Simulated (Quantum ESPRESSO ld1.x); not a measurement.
Cm2+, 94 electrons, occupied as [Rn] 5f8 (the NIST ground configuration).

Calculated with ld1.x of Quantum ESPRESSO 7.5: scalar-relativistic Kohn-Sham, rPW86 exchange with PBE correlation, spin-unpolarised, spherical densities, point nucleus.

Energy parts (Ry):
part                       energy
total                  -62458.221
kinetic                 75047.853
electron-nucleus      -159475.741
Hartree                 22997.433
exchange-correlation    -1027.767

Orbitals (lengths in bohr, moments of r in powers of bohr; <r^-3> diverges for s and p1/2):
1s: occ. 2; eigenvalue (Ry) -9483.51
2s: occ. 2; eigenvalue (Ry) -1803.12
2p: occ. 6; eigenvalue (Ry) -1472.35; <r^-3> 57130
3s: occ. 2; eigenvalue (Ry) -462.192
3p: occ. 6; eigenvalue (Ry) -371.369; <r^-3> 14100
3d: occ. 10; eigenvalue (Ry) -298.218; <r^-3> 1501
4s: occ. 2; eigenvalue (Ry) -121.446
4p: occ. 6; eigenvalue (Ry) -91.8618; <r^-3> 3789
4d: occ. 10; eigenvalue (Ry) -64.0170; <r^-3> 371.1
4f: occ. 14; eigenvalue (Ry) -35.1824; <r^-3> 84.47
5s: occ. 2; eigenvalue (Ry) -28.1437
5p: occ. 6; eigenvalue (Ry) -18.8517; <r^-3> 934.0
5d: occ. 10; eigenvalue (Ry) -9.57037; <r^-3> 75.88
5f: occ. 8; eigenvalue (Ry) -1.23821; <r^-3> 8.040
6s: occ. 2; eigenvalue (Ry) -4.87509
6p: occ. 6; eigenvalue (Ry) -2.72518; <r^-3> 139.9

The highest occupied level is 5f at -16.847 eV. The density falls to 0.001 e/bohr^3 at r = 3.67 bohr. For comparison, the ionisation energy in NIST's Atomic Spectra Database is 20.1 eV (semi-empirical). In exact Kohn-Sham theory the highest level is minus the ionisation energy, but local and semilocal functionals leave it too shallow, through self-interaction and a potential that decays too fast; potentials with the right tail come closer. Summed over all electrons, <r^2> = 55.74 bohr^2, which gives a Langevin (diamagnetic) susceptibility term of -44.1 x 10^-6 cm^3/mol.

Beside tabulated values, note that spin-unpolarised runs miss the spin-polarisation part of the exchange energy of open shells, and scalar-relativistic runs lack spin-orbit coupling.

The run behind this took 1.5 s of wall time on one thread (processor not recorded).
